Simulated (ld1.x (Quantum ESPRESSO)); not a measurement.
The numbers below are computed, except where a source is named.
# Pseudopotentials across the periodic table

Generated with ld1.x 7.5 (TM, RRKJ, ultrasoft, PAW), atompaw 4.2 or ONCVPSP 4.0.1. The cutoff is in Ry: for ld1.x and atompaw files where the sum of valence levels is converged to 10 mRy in a Bessel basis, for ONCV files where the hardest occupied wave has 1 mHa per electron of residual kinetic energy. The error is the largest all-electron minus pseudo excitation energy over each file’s own test configurations (ionisations up to +4, promotions, holes and added fractions of an electron), all of which were solved. The labels leave out finer settings (local radius, basis sizes, second energies), which also bear on the numbers. Spin-polarised tests are not counted. The rows are a selection from randomly drawn settings: files with unsolved tests, undetermined cutoffs or missed reference levels are left out.

A true bound ghost makes a file unfit for plane-wave use even where its test errors are small: the radial tests pick states by their node count and pass the ghost by.

| element | potential | cutoff (Ry) | largest error (meV) | bound ghosts |
| --- | --- | --- | --- | --- |
| As | TM semilocal, LDA (PZ), scalar-relativistic, rc 1.60/2.05 (sp), local s, core correction yes, reference 4s2 4p2.5 | 35 | -284 | none |
| Sn | TM, BLYP, non-relativistic, rc 1.65/2.70/2.40 (spd), local s, core correction no, reference 5s2 5p1 | 30 | +349 | d |
| Sn | PAW, PBE, scalar-relativistic, rc 1.95/2.50/1.80 (spd), local smoothed, core correction yes, reference 4d10 5s1 5p3 | 35 | -79 | none |
| Hf | TM, PBE, scalar-relativistic, rc 2.60/4.20/2.72 (spd), local s, core correction no, reference 5d2 6s2 6p0 | 21 | +297 | none |
| Po | TM, PBEsol, scalar-relativistic, rc 1.80/1.66/1.15 (spd), local smoothed, core correction yes, reference 5d10 6s2 6p3 | 100 | -60 | s, p |

Fill in the row for I: TM, PBEsol, fully relativistic, rc 1.85/1.70/1.45 (spd), local s, core correction yes, reference 4d10 5s2 5p5.

cutoff 100 Ry, largest error -390 meV, bound ghosts: none.

Fill in the row for O: TM, PBE, non-relativistic, rc 0.80/1.30 (sp), local s, core correction yes, reference 2s2 2p3.75.

cutoff 90 Ry, largest error +1432 meV, bound ghosts: none.

Fill in the row for Os: TM, PBE, scalar-relativistic, rc 2.60/3.05/2.15 (spd), local s, core correction no, reference 5d6 6s2 6p0.

cutoff 35 Ry, largest error -66 meV, bound ghosts: none.

Run times: 8 timed runs behind this took 0.8 to 3.4 s of wall time each (median 1.8 s), on one thread (processor not recorded).
